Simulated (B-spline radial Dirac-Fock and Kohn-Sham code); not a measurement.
# Electron momentum distribution of No⁸⁴⁺: Compton profiles

System: the No⁸⁴⁺ ion in the configuration [Ne] 3s2 3p6.

Method: the impulse approximation on Dirac-Fock densities. Computed with an atomic code on a B-spline grid. pz is in atomic units of momentum; subshell profiles are per electron, for a selection of subshells; open shells are spread over both j values by their weights.

| pz | J total | J 1s1/2 | J 2p3/2 | J 3s1/2 | J 3p3/2 |
| --- | --- | --- | --- | --- | --- |
| 7 | 0.3459 | 0.00618 | 0.0133 | 0.0275 | 0.0281 |
| 10 | 0.2957 | 0.00612 | 0.0131 | 0.0165 | 0.0237 |
| 15 | 0.2064 | 0.00597 | 0.0125 | 0.00619 | 0.0133 |
| 20 | 0.1416 | 0.00576 | 0.0114 | 0.00403 | 0.00546 |
| 30 | 0.08268 | 0.00524 | 0.00805 | 0.00332 | 0.00165 |
| 40 | 0.05380 | 0.00463 | 0.00486 | 0.00140 | 0.00153 |
| 60 | 0.02268 | 0.00337 | 0.00144 | 0.000165 | 0.000616 |
| 100 | 0.006155 | 0.00158 | 0.000139 | 0.000109 | 5.81e-05 |

Question: What is the peak value J(0), and which subshell contributes most to it?

Answer: J(0) = 0.3987. The 3p3/2 subshell gives the largest part, 30 %.

Mean momentum ⟨p⟩ by subshell (a.u.): 1s1/2 138, 2s1/2 49.4, 2p1/2 63.3, 2p3/2 47.3, 3s1/2 25.6, 3p1/2 30.1, 3p3/2 25.5.
